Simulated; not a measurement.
Correlation energies from several functionals, in hartree. Species: Eu2+ [Xe] 4f7; Ni24+ [He] 2s2; Xe [Xe]; In2+ [Kr] 4d10 5s1. Method: non-relativistic Kohn-Sham, exchange-only B88, spin-polarised, spherical densities, point nucleus; computed with a radial shooting solver on a logarithmic mesh with Libxc functionals. Every spin shell is full or empty, so the densities are truly spherical. Functionals are evaluated on that one density, not self-consistently.

| functional | Eu2+ | Ni24+ | Xe | In2+ |
|---|---|---|---|---|
| PW92 | -6.1107 | -0.45362 | -5.1764 | -4.5648 |
| VWN5 | -6.1369 | -0.45542 | -5.1983 | -4.5851 |
| PZ | -6.1036 | -0.45428 | -5.1771 | -4.5623 |
| Chachiyo | -6.0287 | -0.44944 | -5.1091 | -4.5049 |
| PBEsol | -3.9275 | -0.14007 | -3.2932 | -2.8715 |
| LYP | -3.2028 | -0.14050 | -2.7447 | -2.4146 |
| P86 | -3.9367 | -0.26131 | -3.3060 | -2.8724 |
| PW91 | -3.7599 | -0.14525 | -3.1449 | -2.7447 |
| OP (B88) | -3.1267 | -0.16552 | -2.6648 | -2.3498 |
| TPSS | -3.4893 | -0.11325 | -2.9162 | -2.5393 |
| revTPSS | -3.5237 | -0.11655 | -2.9518 | -2.5680 |
| B95 | -4.3098 | -0.19768 | -3.5518 | -3.0976 |
| Tao-Mo | -3.3933 | -0.089503 | -2.8158 | -2.4528 |

Time and hardware: 4 timed runs behind this took 0.08 to 0.28 s of wall time each, on one thread (processor not recorded).
